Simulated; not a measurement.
Question: These are the eigenvalues of the occupied orbitals of an atom or ion with whole-number occupations (eV). All-electron calculation, non-relativistic Kohn-Sham, LB94 model potential, spin-polarised, spherical densities, point nucleus. Program: a radial shooting solver on a logarithmic mesh with Libxc functionals.

orbital  eigenvalue
1s down   -124723.5
1s up     -124723.4
2s down   -24135.35
2s up     -24135.02
2p down   -23509.23
2p up     -23508.99
3s up     -8085.078
3s down   -8082.785
3p up     -7778.077
3p down   -7776.295
3d up     -7205.471
3d down   -7204.750
4s up     -3683.803
4s down   -3676.726
4p up     -3538.005
4p down   -3530.748
4d up     -3272.018
4d down   -3264.401
4f up     -2928.952

Which element is it, and in what charge state? The configuration may be excited. Open shells, if any, are filled with parallel spins first.

Answer: Z = 101, mendelevium, charge +52: Md52+ in [Kr] 4d10 4f3. The list shows which subshells hold electrons but not how many an open one holds; the 1s level, -4583.5 hartree, gives Z - s = 95.7 by -(Z - s)^2/2, which with screening narrows Z to a few neighbours, and the depths of the outer levels then fix element, charge and occupations together.

Time and hardware: the run behind this needed 0.17 s of wall time on one thread (processor not recorded).
